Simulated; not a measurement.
A set of 12 reactions (group exchange), with CCSD(T)/CBS values in kJ/mol:

```
                                                                         reaction      ΔE
                          `O[SiH](F)S` + `FC[SiH2]I` → `O[SiH](F)[SiH2]I` + `FCS`    94.2
              `[BH2][GeH2][O]C` + `FC[SiH2]S` → `C[SiH](S)CF` + `[BH2][GeH2][OH]`  -104.2
                   `O=C=[N][GeH]([F])[Cl]` + CH₄ → `[CH3][GeH]([F])[N]=C=O` + HCl    72.0
    `O=C([SiH3])O[SiH2]F` + `F/C=C/C(F)F` → `O=C([SiH3])O[SiH3]` + `FC(F)=CC(F)F`   211.6
                  `[OH][GaH][SeH]` + `COCCC#N` → `CO[CH2][GaH][OH]` + `N#CC[SeH]`   157.3
`[SiH3][SiH2][GeH2][SiH2][GeH3]` + SiH₄ → `[SiH3][SiH2][GeH2][SiH2][SiH3]` + GeH₄    17.0
        `[SiH3][O][SnH3]` + `F[SiH](Cl)Cl` → `F[Si]([SiH3])(Cl)Cl` + `[OH][SnH3]`   108.0
                      `FC#C[SiH3]` + `OB(F)[SiH3]` → `OB(F)[SiH2][SiH3]` + `C#CF`    33.7
                                   `P[SiH2][SeH]` + CH₃SH → `SC[SiH2][SeH]` + PH₃    26.2
                         `N[CH2][GaH][OH]` + `CSC=N` → `N=[CH][GaH][OH]` + `CSCN`    18.7
`[CH3][In]([Cl])[C]#N` + `Brc1ccc[nH]1` → `[CH3][In]([Cl])[Br]` + `N#Cc1ccc[nH]1`  -162.8
                                 `C[O][InH][Cl]` + `C#N` → `C[O][InH][C]#N` + HCl    81.1
```

Isolated molecules relaxed with PBE0-D4/def2-TZVP; ΔE leaves out vibrations. CCSD(T)/CBS adds triple-zeta CCSD(T) − MP2 to the extrapolated MP2 energy (def2 sets, frozen cores). This one scheme is used for every species. Functionals use def2-TZVPP. B3LYP here is the variant with VWN-RPA as its local correlation; programs differ in this. Elements past krypton have def2 core potentials. For Br, Ga, Ge, I, In, Se, Sn outer-core shells are correlated without core-valence functions, which leaves a few kJ/mol of doubt a bond. Scalar relativity is left out up to krypton. Each species was taken in one conformer, which may not be the lowest.

**Question.** Give the mean, mean absolute and largest difference (level minus CCSD(T)/CBS, kJ/mol) for: r2SCAN-D4, B3LYP-D4, ωB97X-V, ωB97M-V, B2PLYP, PBE, PBE0, B3LYP, MP2/def2-TZVPP, CCSD/def2-TZVPP, HF/def2-QZVPP, MP2/def2-QZVPP, MP2/CBS(def2), CCSD/CBS(def2). (Estimate.)

**Answer.** The calculation gave: 
| level | mean | mean absolute | largest |
| --- | --- | --- | --- |
| r2SCAN-D4 | -1.6 | 7.4 | -19.1 |
| B3LYP-D4 | -1.8 | 5.9 | -14.2 |
| ωB97X-V | -1.2 | 3.9 | -17.2 |
| ωB97M-V | -0.2 | 2.7 | -13.1 |
| B2PLYP | 1.0 | 3.7 | -7.6 |
| PBE | -6.6 | 12.1 | -31.1 |
| PBE0 | -4.0 | 8.9 | -23.1 |
| B3LYP | -0.5 | 6.2 | -15.6 |
| MP2/def2-TZVPP | 2.2 | 4.4 | 8.4 |
| CCSD/def2-TZVPP | 0.5 | 3.4 | 6.8 |
| HF/def2-QZVPP | 7.8 | 12.2 | 31.6 |
| MP2/def2-QZVPP | 2.6 | 4.1 | 8.3 |
| MP2/CBS(def2) | 2.6 | 4.6 | -7.3 |
| CCSD/CBS(def2) | 0.9 | 1.5 | 4.0 |

The largest T1 diagnostic in the set is 0.017, for `C[O][InH][C]#N` (customary mark 0.02).

CCSD(T)/CBS is a level of theory with its own doubt, and the functionals carry their triple-zeta basis error, so these figures describe this set and don't rank the functionals.

Wall times of runs on species here (2 to 17 atoms): PBE0-D4/def2-TZVPP single point (47 runs), 0.2 to 13 s each on 2 to 4 threads, plus one NVIDIA H100 GPU for 2 of the runs; r2SCAN-D4/def2-TZVPP single point (47 runs), 0.6 to 16 s each on 2 to 4 threads, plus one NVIDIA H100 GPU for 2 of the runs; B97M-V/def2-TZVPP single point (39 runs), 0.7 to 31 s each on 2 to 4 threads, plus one NVIDIA H100 GPU for 2 of the runs; CCSD(T)/def2-QZVPP single point (10 runs), 0.95 s to 1.9 min each on 2 to 4 threads, plus one NVIDIA H100 GPU for 2 of the runs; PBE0-D4/def2-TZVP relaxation (47 runs), 0.65 s to 2.7 min each on 2 to 4 threads, plus one NVIDIA H100 GPU for 3 of the runs; CCSD(T)/def2-TZVPP single point (47 runs), 0.25 s to 7.8 min each on 2 to 4 threads, plus one NVIDIA H100 GPU for 3 of the runs. They ran on various AMD EPYC, Arm Neoverse and Intel Xeon processors (where recorded). Some hosts and some GPUs were shared with other jobs. The program was a development build.
